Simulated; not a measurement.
Species: Th29+. Configuration: [Kr] 4d10 4f14 5s1 (the NIST ground configuration). Calculated with a radial shooting solver on a logarithmic mesh with Libxc functionals: scalar-relativistic Kohn-Sham, BLYP, spin-polarised, spherical densities, finite nucleus; open shells are filled with parallel spins first (spin-orbit coupling, left out, can overturn this in heavy ions); Fermi nuclear charge, rms radius 5.7848 fm.

Normalised radial functions P(r) = r R(r), r in bohr:

r         4p down   4f up
0.002031   0.0313  0.0000
0.002624   0.0470  0.0000
0.003417   0.0710  0.0000
0.004413   0.1054  0.0000
0.005747   0.1565  0.0000
0.007423   0.2263  0.0001
0.009666   0.3238  0.0003
0.01249    0.4444  0.0008
0.01613    0.5849  0.0019
0.021      0.7289  0.0048
0.02713    0.8236  0.0114
0.03533    0.8018  0.0271
0.04563    0.5831  0.0604
0.05895    0.1248  0.1276
0.07676   -0.5232  0.2587
0.09915   -1.0628  0.4749
0.1291    -1.1206  0.8056
0.1668    -0.4385  1.2006
0.2154     0.7491  1.5686
0.2805     1.7704  1.7603
0.3624     1.9381  1.6443
0.4718     1.3345  1.2357
0.6095     0.6003  0.7254
0.7936     0.1570  0.2964
1.025      0.0231  0.0796
1.324      0.0016  0.0120
1.724      0.0000  0.0008

4p down: eigenvalue -1740.5 eV, 2 radial nodes at r = 0.0622, 0.184 bohr, <r> = 0.352 bohr, 90 % of the charge inside 0.507 bohr. 4f up: eigenvalue -1085.8 eV, 0 radial nodes, <r> = 0.355 bohr, 90 % of the charge inside 0.544 bohr.

The run behind this took 0.24 s of wall time on one thread (processor not recorded).
